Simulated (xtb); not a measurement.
xtb input (GFN1-xTB):

```bash
xtb mol.xyz --gfn 1 --sp --chrg 0 --uhf 1
```
mol.xyz:
```
10

C     -1.27181763     0.04497988     0.05803607
C     -0.79276306    -1.25623525    -0.06932325
C      0.57274402    -1.36504895    -0.13660615
C      1.30015021    -0.05938108    -0.06042966
S     -0.00424744     1.23162066     0.10135521
H     -2.30176463     0.35411401     0.12743714
H     -1.45871037    -2.10793787    -0.11083390
H      1.11161647    -2.29592116    -0.23609882
H      1.97096976     0.00686322     0.80157416
H      1.89596663     0.15106361    -0.95382408
```

End of the output:

```
         :::::::::::::::::::::::::::::::::::::::::::::::::::::
         ::                     SUMMARY                     ::
         :::::::::::::::::::::::::::::::::::::::::::::::::::::
         :: total energy             -14.780481515594 Eh    ::
         :: gradient norm              0.015894750423 Eh/a0 ::
         :: HOMO-LUMO gap              3.320599647143 eV    ::
         ::.................................................::
         :: SCC energy               -14.964317950340 Eh    ::
         :: -> electrostatic           0.002030668499 Eh    ::
         :: repulsion energy           0.187630407092 Eh    ::
         :: dispersion energy         -0.003793972346 Eh    ::
         :: halogen bond corr.         0.000000000000 Eh    ::
         :: add. restraining           0.000000000000 Eh    ::
         :: total charge               0.000000000000 e     ::
         :::::::::::::::::::::::::::::::::::::::::::::::::::::

           -------------------------------------------------
          |                Property Printout                |
           -------------------------------------------------

    * Orbital Energies and Occupations

         #    Occupation            Energy/Eh            Energy/eV
      -------------------------------------------------------------
         1        2.0000           -0.8791966             -23.9242
         2        2.0000           -0.6542536             -17.8031
         3        2.0000           -0.6388815             -17.3849
         4        2.0000           -0.6071040             -16.5201
         5        2.0000           -0.5834305             -15.8760
         6        2.0000           -0.5667823             -15.4229
         7        2.0000           -0.5472738             -14.8921
         8        2.0000           -0.5004162             -13.6170
         9        2.0000           -0.4975897             -13.5401
        10        2.0000           -0.4907036             -13.3527
        11        2.0000           -0.4765944             -12.9688
        12        2.0000           -0.4683692             -12.7450
        13        2.0000           -0.4242219             -11.5437
        14        1.0000           -0.3262404              -8.8775 (HOMO)
        15                         -0.2042106              -5.5569 (LUMO)
        16                         -0.2038038              -5.5458
Note: The following floating-point exceptions are signalling: IEEE_DENORMAL
normal termination of xtb
        17                         -0.1403133              -3.8181
        18                         -0.1065012              -2.8980
        19                         -0.0914062              -2.4873
        20                         -0.0868648              -2.3637
        21                         -0.0728352              -1.9819
        22                         -0.0728346              -1.9819
        23                         -0.0397347              -1.0812
        24                         -0.0389451              -1.0598
        25                         -0.0107867              -0.2935
       ...                                ...                  ...
        35                          0.6222805              16.9331
      -------------------------------------------------------------
                  HL-Gap            0.1220298 Eh            3.3206 eV
             Fermi-level           -0.3202283 Eh           -8.7139 eV

  Mulliken/CM5 charges         n(s)   n(p)   n(d)
     1C    -0.01187 -0.05144   1.058  2.953  0.000
     2C    -0.03977 -0.09374   1.054  2.986  0.000
     3C    -0.09021 -0.14792   1.060  3.030  0.000
     4C     0.02626 -0.06077   1.038  2.936  0.000
     5S    -0.06335 -0.10362   1.929  4.121  0.014
     6H     0.03596  0.09253   0.964  0.000  0.000
     7H     0.03226  0.08804   0.968  0.000  0.000
     8H     0.03340  0.08867   0.967  0.000  0.000
     9H     0.03866  0.09412   0.961  0.000  0.000
    10H     0.03866  0.09412   0.961  0.000  0.000

Wiberg/Mayer (AO) data.
largest (>0.10) Wiberg bond orders for each atom

 ---------------------------------------------------------------------------
     #   Z sym  total        # sym  WBO       # sym  WBO       # sym  WBO
 ---------------------------------------------------------------------------
     1   6 C    3.809 --     2 C    1.410     5 S    1.215     6 H    0.978
                             3 C    0.153
     2   6 C    3.995 --     3 C    1.553     1 C    1.410     7 H    0.968
     3   6 C    3.855 --     2 C    1.553     4 C    1.045     8 H    0.972
                             1 C    0.153
     4   6 C    3.980 --     3 C    1.045     5 S    0.969     9 H    0.960
                            10 H    0.960
     5  16 S    2.367 --     1 C    1.215     4 C    0.969
     6   1 H    1.003 --     1 C    0.978
     7   1 H    1.002 --     2 C    0.968
     8   1 H    1.001 --     3 C    0.972
     9   1 H    1.016 --     4 C    0.960
    10   1 H    1.016 --     4 C    0.960
 ---------------------------------------------------------------------------

Topologies differ in total number of bonds
Writing topology from bond orders to xtbtopo.mol

 dipole moment from electron density (au)
     X       Y       Z
   0.2112  -0.1028  -0.0175  total (Debye):    0.599

           -------------------------------------------------
          | TOTAL ENERGY              -14.780481515594 Eh   |
          | GRADIENT NORM               0.015894750423 Eh/α |
          | HOMO-LUMO GAP               3.320599647143 eV   |
           -------------------------------------------------

------------------------------------------------------------------------
------------------------------------------------------------------------
 total:
 SCF:
```
